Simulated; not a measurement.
Reactions of ClF$_{2}$Sb (`[F][Sb]([F])[Cl]`).

Program: an electronic-structure code. Geometries: PBE0-D4/def2-TZVP. ΔE: electronic, gas phase. CCSD(T)/CBS is the MP2 limit (def2-TZVPP, def2-QZVPP) plus CCSD(T) − MP2 in def2-TZVPP, frozen cores. This one scheme is used for every species, atoms too. DFT in def2-TZVPP. Open shells (•) are unrestricted, without spin–orbit coupling. Spin–orbit coupling would lower the free atoms: a little for Cl. Elements past krypton have def2 core potentials. Bonds to Ag, Ge, Sb, Se are less sure, by a few kJ/mol each and by 10 to 20 or more in all where they break to atoms, as the def2 sets lack core-valence functions. Scalar relativity is left out up to krypton. One conformer a species, not always the lowest.

```
                                                                       reaction  ωB97M-V (kJ/mol)  CCSD(T)/CBS(def2) (kJ/mol)
                `[F][Sb]([F])[Cl]` + `[F][Ag]` → `[F][Sb]([F])[F]` + `[Cl][Ag]`              -107                        -109
`[F][Sb]([F])[Cl]` + `[NH2][GeH2][OH]` → `[OH][Sb]([F])[F]` + `[NH2][GeH2][Cl]`               -25                         -22
                         `[F][Sb]([F])[Cl]` + SiH₄ → `[F][Sb]([F])[SiH3]` + HCl                90                          88
                                       `[F][Sb]([F])[Cl]` → Cl• + `[F][Sb][F]`•               360                         370
                          `[F][Sb]([F])[Cl]` + CH₃OH → `C[O][Sb]([F])[F]` + HCl                31                          28
`[F][Sb]([F])[Cl]` + `F[SiH]([SiH3])Cl` → `[F][Sb]([SiH3])[Cl]` + `F[SiH](F)Cl`              -101                        -102
                        `[F][Sb]([F])[Cl]` + SiH₄ → `[F][Sb]([SiH3])[Cl]` + H–F                65                          56
                             `[F][Sb]([F])[Cl]` + H–F → `[F][Sb]([F])[F]` + HCl                 7                          11
  `[F][Sb]([F])[Cl]` + `F[SiH2]NC[SiH3]` → `[F][Sb]([SiH3])[Cl]` + `FCN[SiH2]F`                89                          92
                 `[F][Sb]([F])[Cl]` + `C[Se]BF` → `[F][SbH][F]` + `C[Se]B(F)Cl`                20                          25
```

Largest T1 diagnostic: 0.023, for `[F][Ag]`.

Wall-clock times of runs on species here (2 to 13 atoms): PBE0-D4/def2-TZVPP single point (22 runs), 0.15 to 4.7 s each; wB97M-V/def2-TZVPP single point (22 runs), 0.55 to 17 s each; PBE0-D4/def2-TZVP relaxation (22 runs), 0.65 to 30 s each; PBE0-D4/def2-TZVP vibrational analysis (20 runs), 1.2 s to 2.4 min each. They ran on 2 to 4 threads of various AMD EPYC, Arm Neoverse and Intel Xeon processors (where recorded). Some hosts were shared, and the program was a development build.
